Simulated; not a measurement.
All-electron atom: Fl I in [Rn] 5f14 6d10 7s2 6f2 (a chosen configuration; the ground configuration is not known). Method: Dirac Kohn-Sham, revPBE, spin-unpolarised, spherical densities, point nucleus; open shells fill j = l - 1/2 first; computed with a radial shooting solver on a logarithmic mesh with Libxc functionals.

Spin-orbit splittings of the eigenvalues, e(l+1/2) - e(l-1/2), with zeta = 2 splitting/(2l+1) and mean radii in bohr:

shell	occ.	splitting (eV)	zeta (eV)	<r> j=l-1/2	<r> j=l+1/2
2p	6	12110	8071	0.02983	0.04370
3p	6	2940	1960	0.09506	0.1198
3d	10	485.4	194.2	0.1020	0.1086
4p	6	842.6	561.7	0.2167	0.2616
4d	10	131.9	52.77	0.2527	0.2644
4f	14	39.03	11.15	0.2435	0.2489
5p	6	244.1	162.7	0.4432	0.5304
5d	10	33.75	13.50	0.5586	0.5838
5f	14	7.357	2.102	0.6670	0.6828
6p	6	52.98	35.32	0.9390	1.167
6d	10	4.385	1.754	1.472	1.574
6f	2	0.001723	0.0004923	10.37	10.39
7p	0	5.891	3.927	2.455	3.217
7d	0	0.1704	0.06815	5.965	6.336

The run behind this took 0.37 s (wall time) on one thread of Arm Neoverse N1. The host was shared with other jobs.
